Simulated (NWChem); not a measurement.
```tsv
	SMILES	formula	geometry optimised at
A	[Ti]([F])([OH])=[NH]	TiNH2OF	PBE-D3(BJ)/def2-SVP
B	[OH][Ti]([NH2])=[NH]	TiN2H4O	PBE-D3(BJ)/def2-SVP
C	[OH][Al]([SeH])[F]	AlH2SeOF	PBE0/def2-SVP
D	[CH3][Be][SeH]	CH4BeSe	PBE0/def2-SVP
```

### Question
Rank by dipole moment, lowest first, as NWChem gives it at B3LYP/6-31G*. Flexible species stand in one conformer each, which need not be the lowest.

### Answer
B (0.72 D), D (1.30 D), C (1.78 D), A (2.37 D)
